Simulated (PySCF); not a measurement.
Work out the structure from these simulated measurements.

Formula: C6H5F5O.

| Item | Value |
| --- | --- |
| 13C NMR | chemical shifts (computed TMS as zero) by class: 165.6 (1 C), 153.4 (1 C), 132.0 (1 C), 118.2 (1 C), 110.6 (1 C), 96.1 (1 C) ppm [GIAO PBE0/pcSseg-1] |
| Dipole | 3.31 D [PBE0/pcSseg-1] |
| NMR, other nuclei | isotropic shieldings of nuclei other than C and H, by class: 138 (1 O), 243 (3 F), 301 (2 F) ppm [GIAO PBE0/pcSseg-1] |
| 1H NMR | chemical shifts (computed TMS as zero) by class: 6.98 (1 H), 6.46 (1 H), 5.49 (1 H), 5.40 (1 H), 4.93 (1 H) ppm [GIAO PBE0/pcSseg-1] |
| Rotational structure | rotational constants A, B, C: 1.980, 0.409, 0.387 GHz [GFN2-xTB] |

Electronic properties: PySCF, gas phase, density fitting. Levels stand in brackets. One conformer (not necessarily the lowest) at the GFN2-xTB geometry, without solvent, vibrations or thermal averaging. NMR classes are plain means over equivalent atoms (diastereotopic ones count apart unless rotation or inversion swaps them), as if these changed places fast.

Q: Give a SMILES that accounts for the data.

A: Numbering: `[CH2:1]=[C:2]([O:3]/[CH:4]=[CH:5]\[C:6]([F:7])([F:8])[F:9])[CH:10]([F:11])[F:12]`. Its formula, C6H5F5O, gives 2 degrees of unsaturation: 0 rings and 2 π bonds in the structure found. 6 carbons fall into 6 classes; from least to most shielded: vinylic carbon bearing oxygen [C2] (165.6 ppm), vinylic carbon bearing oxygen [C4] (153.4 ppm), CF3 carbon [C6] (132.0 ppm), CHF2 carbon [C10] (118.2 ppm), alkene CH carbon [C5] (110.6 ppm), terminal =CH2 carbon [C1] (96.1 ppm). Hydrogen classes from least to most shielded: 1 H on a vinylic carbon bearing oxygen, C4 (6.98 ppm), 1 H on a CHF2 carbon, C10 (6.46 ppm), 1 H on a terminal =CH2 carbon, C1 (5.49 ppm), 1 H on an alkene CH carbon, C5 (5.40 ppm), 1 H on a terminal =CH2 carbon, C1 (4.93 ppm). The other shieldings belong to: 138 ppm, ether oxygen [O3]; 243 ppm, fluorine of a CF3 group [F7/F8/F9]; 301 ppm, fluorine of a CF2 group [F11/F12]. The optimised geometry has point group C1 and is an asymmetric top. Structure: `C=C(C(F)F)O/C=C\C(F)(F)F`. Computed isomers that give other values at the same levels: `O=C(F)[C@]1(F)C[C@@H](C(F)(F)F)C1` (13C chemical shifts (computed TMS as zero) by class: 168.0 (1 C), 135.4 (1 C), 87.9 (1 C), 35.8 (2 C), 31.4 (1 C) ppm); `C=C[C@@](F)(CC(F)(F)F)C(=O)F` (13C chemical shifts (computed TMS as zero) by class: 165.7 (1 C), 137.7 (1 C), 133.4 (1 C), 129.1 (1 C), 96.0 (1 C), 45.4 (1 C) ppm). The assignments are read from this structure; whether some other isomer fits the data as well wasn't checked.

Shape of the structure used: `[CH2:1]=[C:2]([O:3]/[CH:4]=[CH:5]\[C:6]([F:7])([F:8])[F:9])[CH:10]([F:11])[F:12]`: C1–C2–O3–C4 -20°, C2–O3–C4–C5 170°, C4–C5–C6–F7 -177°, C1–C2–C10–F11 -37°.

Run times: 3 timed runs behind this (PBE0/pcSseg-1 NMR shielding; inputs of 17 atoms) took 62 s to 2.1 min of wall time each, on one thread of Arm Neoverse V1 (where recorded). Some hosts were shared, so the times are rough.
